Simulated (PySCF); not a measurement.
This PySCF input asks for the NMR shieldings of `C(C1=CSC(N)=N1)(F)(F)F`, C4H3F3N2S; the geometry comes from PBE0-D3(BJ)/def2-SVP.

```python
import basis_set_exchange as bse
import numpy as np
from pyscf import gto, dft
from pyscf.prop import nmr

atoms = """
N     2.760033    0.112663    0.229626
C     1.433904    0.313321    0.017706
N     0.513466   -0.570592    0.261493
C    -0.721320   -0.055312    0.000838
C    -1.923155   -0.925663    0.217187
F    -1.999545   -1.350092    1.478200
F    -1.894427   -2.006715   -0.564565
F    -3.048333   -0.256960   -0.057070
C    -0.778235    1.227283   -0.455016
S     0.827601    1.858423   -0.558883
H     3.027763   -0.847701    0.404938
H     3.431370    0.686833   -0.259375
H    -1.650095    1.815934   -0.729213
"""
names = dict.fromkeys(["N", "C", "F", "S", "H"], "pcSseg-1")
basis = {el: gto.basis.parse(bse.get_basis(n, elements=[el], fmt="nwchem")) for el, n in names.items()}
mol = gto.M(atom=atoms, basis=basis, charge=0, verbose=0)
mf = dft.RKS(mol, xc="PBE0")
mf.grids.level = 2
mf.grids.alignment = dft.numint.BLKSIZE   # the property module wants whole blocks of grid points
mf.conv_tol = 1e-9
mf.kernel()

calc = nmr.RKS(mf)   # GIAO
C = mf.mo_coeff
Co = C[:, mf.mo_occ > 0]
resp = mf.gen_response(singlet=True, hermi=2)
def vind(x):   # induced exchange potential for any number of trial vectors
    d = np.einsum("pi,xij,qj->xpq", C, 2 * x.reshape(-1, C.shape[1], Co.shape[1]), Co, optimize=True)
    return np.einsum("xpq,pi,qj->xij", resp(d - d.transpose(0, 2, 1)), C, Co, optimize=True).ravel()
mo1, _ = nmr.rhf.solve_mo1(calc, with_cphf=vind)
sigma = calc.kernel(mo1)
for i, s in enumerate(sigma):   # ppm
    w = np.linalg.eigvalsh((s + s.T) / 2)
    print("%2d %-2s iso %8.1f  s11 %8.1f  s22 %8.1f  s33 %8.1f" % (i, mol.atom_pure_symbol(i), w.mean(), *w))
```

Q: What does it print?

A: 
```
 0 N  iso    180.4  s11    114.2  s22    175.6  s33    251.4
 1 C  iso     13.2  s11    -43.3  s22      3.0  s33     79.8
 2 N  iso    -17.3  s11   -221.4  s22    -24.1  s33    193.6
 3 C  iso     36.7  s11    -32.8  s22     50.3  s33     92.8
 4 C  iso     59.2  s11     51.2  s22     59.1  s33     67.2
 5 F  iso    252.5  s11    174.6  s22    250.3  s33    332.7
 6 F  iso    251.2  s11    172.3  s22    248.2  s33    333.0
 7 F  iso    268.6  s11    192.4  s22    254.0  s33    359.2
 8 C  iso     68.4  s11    -12.1  s22     85.5  s33    131.8
 9 S  iso    304.1  s11    146.9  s22    337.5  s33    428.0
10 H  iso     26.7  s11     20.4  s22     24.2  s33     35.4
11 H  iso     27.3  s11     20.6  s22     26.4  s33     35.0
12 H  iso     24.5  s11     20.7  s22     25.9  s33     26.7
```

These numbers come from an equivalent density-fitted implementation of the same equations, which agrees with the script to about 0.01 ppm for H and up to a few tenths of a ppm for heavy atoms, so last digits may differ.

Q: Turn these shieldings into chemical shifts. Scale: 15N (σ = 265.67 ppm) against NH3; 13C (σ = 184.41 ppm) and 1H (σ = 31.27 ppm) vs TMS; 19F (σ = 177.25 ppm) against CFCl3; CS2 for 33S (σ = 495.66 ppm) (reference shieldings calculated alike).

A: Averaging equivalent atoms: N 2: 282.9; N 0: 85.3; C 1: 171.2; C 3: 147.7; C 4: 125.3; C 8: 116.0; F 5/6/7: -80.2; S 9: 192; H 12: 6.80; H 10/11: 4.28 ppm. Unscaled 19F shifts against computed CFCl3 carry errors that often reach 10 to 50 ppm. Experimental scales use liquid or dissolved standards, which lie at an offset from isolated NH3 (liquid NH3: subtract about 20 ppm). Unscaled 15N shifts of sp2 nitrogen come out 20 to 40 ppm too high even then.

Size and cost of the density-fitted run: 192 basis functions, 36 s wall time on 1 thread of an x86-64 server CPU, shared host.
